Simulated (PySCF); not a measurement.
[Nd(Cp)2]+ at several levels of theory

Computed with PySCF 2.14.0 (density fitting, no spin-orbit coupling) at the geometry relaxed with TPSS:

```xyz
21
[Nd(Cp)2]+ (singlet in the valence; each metal's 4f electrons, 3 of them, lie in its core potential, out of spins and levels)
Nd   -0.8215    0.1370   -0.0003
C     0.1779    1.1834    2.2691
C    -0.8781    0.3279    2.7074
C    -0.5004   -1.0161    2.4189
C     0.7826   -0.9935    1.7942
C     1.2045    0.3699    1.7071
H     0.2165    2.2704    2.3902
H    -1.7875    0.6432    3.2275
H    -1.0739   -1.9128    2.6732
H     1.3718   -1.8672    1.5033
H     2.1694    0.7208    1.3345
C     0.1377   -1.2386   -2.0893
C    -0.8900   -0.4193   -2.6521
C    -0.4690    0.9378   -2.5606
C     0.8168    0.9621   -1.9370
C     1.1958   -0.3859   -1.6586
H     0.1424   -2.3320   -2.0546
H    -1.8120   -0.7761   -3.1207
H    -1.0132    1.8064   -2.9437
H     1.4357    1.8484   -1.7719
H     2.1497   -0.7104   -1.2366
```

| level | basis | state | HOMO (eV) | gap (eV) | charge on Nd1 (e) | population of f-type functions on Nd1 (polarisation alone where 4f lies in the core) | dipole about the centre of mass (D) | largest force component (eV/Å) |
| --- | --- | --- | --- | --- | --- | --- | --- | --- |
| TPSS | Nd lcecp-1-SVP with ECP49, C def2-SVP, H def2-SVP | singlet | -9.88 | 3.21 | 0.94 | 0.04 | 2.93 | 0.02 |
| TPSS | Nd lcecp-1-TZVP with ECP49, C def2-TZVP, H def2-TZVP | singlet | -9.80 | 3.20 | 1.25 | 0.05 | 2.92 | 0.32 |

In the lcecp rows the 4f levels are missing from HOMO and gap, and the state counts the valence alone.

Charges are Mulliken's, which hang on the basis. The relaxation used the grid (50, 194), these runs (75, 302) or, all-electron (x2c bases, spin-free X2C Hamiltonian), (99, 590).

Question: Order these levels, in the first row's basis, by the HOMO–LUMO gap they give here, smallest first.
A. TPSSh
B. HF
C. BLYP
D. CAM-B3LYP

Answer: C (2.88 eV), A (3.91 eV), D (6.87 eV), B (9.33 eV).

Question: And their other results?

Answer: 
```
    level    state  HOMO (eV)  gap (eV)  charge on Nd1 (e)  population of f-type functions on Nd1 (polarisation alone where 4f lies in the core)  dipole about the centre of mass (D)  largest force component (eV/Å)
       HF  singlet     -12.71      9.33               1.38                                                                                  0.05                                 3.60                            0.57
    TPSSh  singlet     -10.27      3.91               1.00                                                                                  0.05                                 3.02                            0.13
     BLYP  singlet      -9.67      2.88               0.73                                                                                  0.05                                 2.81                            0.31
CAM-B3LYP  singlet     -12.01      6.87               0.94                                                                                  0.05                                 3.21                            0.44
```

In the first row's basis the gap widens with exact exchange: 2.9 to 3.2 eV for BLYP, TPSS (none); 3.9 eV for TPSSh (a fixed share); 6.9 to 9.3 eV for CAM-B3LYP, Hartree–Fock (rising or full at long range).

No frequency check is given that shows the relaxed geometry to be a minimum. An lcecp potential fixes the number of 4f electrons, so in runs with it no electron can move into or out of that shell.

Timing: 6 timed runs behind this (inputs of 21 atoms) took 14 s to 2.5 min of wall time each (median 33 s), on 4 threads of Arm Neoverse V1. The hosts were shared with other jobs, which can slow a run.
